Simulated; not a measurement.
Reactions of C$_{4}$H$_{7}$N (`C=CC(C)=N`).

Calculated with an electronic-structure code (gas phase, PBE0-D4/def2-TZVP geometries, no zero-point term in ΔE). CBS: MP2 limit from def2 TZ/QZ plus the TZ coupled-cluster correction, frozen cores. This one scheme is used for every species, atoms too. Functionals use def2-TZVPP. No spin–orbit coupling; open shells (•) take unrestricted orbitals. Spin–orbit coupling would lower the free atoms: a little for C. def2 core potentials past Kr. Bonds to Te are less sure, by a few kJ/mol each and by 10 to 20 or more in all where they break to atoms, as the def2 sets lack core-valence functions. Each species was taken in one conformer, which may not be the lowest.

```csv
reaction,MP2/CBS(def2) (kJ/mol),PBE0-D4 (kJ/mol),B2PLYP (kJ/mol),HF/CBS(def2) (kJ/mol)
`C=CC(C)=N` + HCl → `CC(=N)Cl` + `C=C`,16,12,10,14
`C=CC(C)=N` + `FCCl` → `CC(F)Cl` + `C=CC=N`,1,1,-1,0
`C=CC(C)=N` + `[SiH3][TeH]` → `C=C[Te][SiH3]` + `CC=N`,19,28,25,31
`C=CC(C)=N` → `CC1(C)C=N1`,84,89,101,117
`C=CC(C)=N` → 4 C• + 7 H• + N•,5032,5010,4930,3606
`C=CC(C)=N` + H₂S → `CC(=N)S` + `C=C`,9,8,8,14
`C=CC(C)=N` → `C=NC(=C)C`,28,27,27,29
`C=CC(C)=N` → `C#CCCN`,78,100,93,90
```

Q: Give the CCSD(T)/CBS values in the same order. (Best estimate.)

A: The calculation gave: 16, -1, 22, 97, 4957, 10, 30, 91 kJ/mol.

Largest T1 diagnostic: 0.013, for `CC(=N)S`.

Wall times of runs on species here (2 to 12 atoms): PBE0-D4/def2-TZVPP single point (15 runs), 0.2 to 3.8 s each; PBE0-D4/def2-TZVP vibrational analysis (11 runs), 1.5 to 99 s each. They ran on 2 to 4 threads of various AMD EPYC, Arm Neoverse and Intel Xeon processors (where recorded). Some hosts were shared, so the times are rough. The program was a development build.
